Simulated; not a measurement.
Consider the cleavage of the Si–Si bond: `N[Si](N)([SiH3])Cl` + `CN[SiH2]O` → `CN([SiH3])[SiH2]O` + `N[SiH](N)Cl`.

Isolated molecules relaxed with PBE0-D4/def2-TZVP; ΔE leaves out vibrations. CCSD(T)/CBS adds triple-zeta CCSD(T) − MP2 to the extrapolated MP2 energy (def2 sets, frozen cores). DFT in def2-TZVPP. Each species was taken in one conformer, which may not be the lowest.

CCSD(T)/CBS gives -14.1 kcal/mol.

(1) Another level gave -10.1 kcal/mol. Which?
A. ωB97X-V/def2-TZVPP
B. PBE0/def2-TZVPP
C. r2SCAN-D4/def2-TZVPP
D. SCS-MP2/def2-TZVPP

Largest T1 diagnostic among the species: 0.011.

## Answers

(1) B. PBE0 -10.1, ωB97X-V -13.1, SCS-MP2/def2-TZVPP -16.5, r2SCAN-D4 -12.0 kcal/mol.

From PBE to PBE0 (25 % exact exchange), in def2-TZVPP and without D4, ΔE moves by −1.8 kcal/mol.

CCSD(T)/CBS has its own doubt, a few kJ/mol and more with outer-core shells, so smaller differences from it don't rank the levels.

Wall-clock times of runs on species here: CCSD(T)/def2-TZVPP single point (4 runs), 11 s to 5.7 min each. They ran on 2 to 4 threads of various AMD EPYC and Arm Neoverse processors (where recorded), plus one NVIDIA H100 GPU for one of the runs. Some shared hosts and GPUs; development build.
